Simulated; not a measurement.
Db, 105 electrons, occupied as [Rn] 5f14 6d2 7s2 7p1 (not the ground configuration). All-electron calculation, scalar-relativistic Kohn-Sham, r2SCAN, spin-polarised, spherical densities, finite nucleus; open shells are filled with parallel spins first (spin-orbit coupling, left out, can overturn this in heavy ions); meta-GGA in the generalised Kohn-Sham scheme; Fermi nuclear charge, rms radius 5.96 fm (estimated from 0.836 A^(1/3) + 0.57 fm). Program: a radial shooting solver on a logarithmic mesh with Libxc functionals.

Local quantities along the radius. ELF = 1/(1 + alpha^2) is the electron localisation function; alpha = (tau - tau_W)/tau_unif compares the Pauli kinetic energy density with that of the uniform gas (summed over spins). tau is taken from the large components.

```
   r/bohr * ELF (the largest magnitude, 1, reaches the edge; | marks zero)
0.0005641 |                                                      *
0.0007831 |                                                      *
 0.001087 |                                                      *
 0.001509 |                                                      *
 0.002095 |                                                      *
 0.002908 |                                                      *
 0.004037 |                                                      *
 0.005604 |                                                    *
  0.00778 |                                               *
   0.0108 |                              *
  0.01499 |                  *
  0.02081 |                         *
  0.02889 |                                       *
  0.04043 |                                     *
  0.05612 |                    *
  0.07791 |                          *
   0.1082 |                                     *
   0.1501 |                   *
   0.2084 |                             *
   0.2893 |                                    *
   0.4016 |               *
   0.5575 |                                 *
    0.774 |                             *
    1.074 |                         *
    1.492 |                         *
    2.087 |             *
    2.897 |                    *
    4.022 |                           *
    5.583 |                *
    7.751 |    *
    10.76 *
```

On this mesh the ELF has minima near r = 0.015, 0.066, 0.18, 0.40, 2.1 bohr, which separate the shells, and maxima near 0.034 (0.75), 0.11 (0.70), 0.25 (0.70), 0.66 (0.63), 1.3 (0.50), 4.0 (0.51).

The calculation behind this took 0.33 s of wall time on one thread of Arm Neoverse V2. The host was shared with other jobs.
